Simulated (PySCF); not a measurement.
The bridging unit E of a fused [3,2-b] biheterole is swapped. Gas-phase values, no solvent. Strings in code marks are SMILES.

Method: PBE-D3(BJ)/def2-TZVP // PBE-D3(BJ)/def2-SVP in PySCF 2.14.0. 

A: E = [BH] (`B1C=CC2=C1C=CB2`)
B: E = C(=O) (`O=c1ccc2c(=O)ccc1=2`)
C: E = B(C) (`C1=CB(C2=C1B(C=C2)C)C`)
D: E = C(F)(F) (`FC1(F)C2C=CC(C=2C=C1)(F)F`)
E: E = [AlH] (`[CH]1=C[C]2=[C](C=[CH][AlH]2)[AlH]1`)

**Question.** Pick the species with the highest adiabatic ionisation energy (no zero-point term).

**Answer.** B (8.34 eV); next is D (8.18 eV).
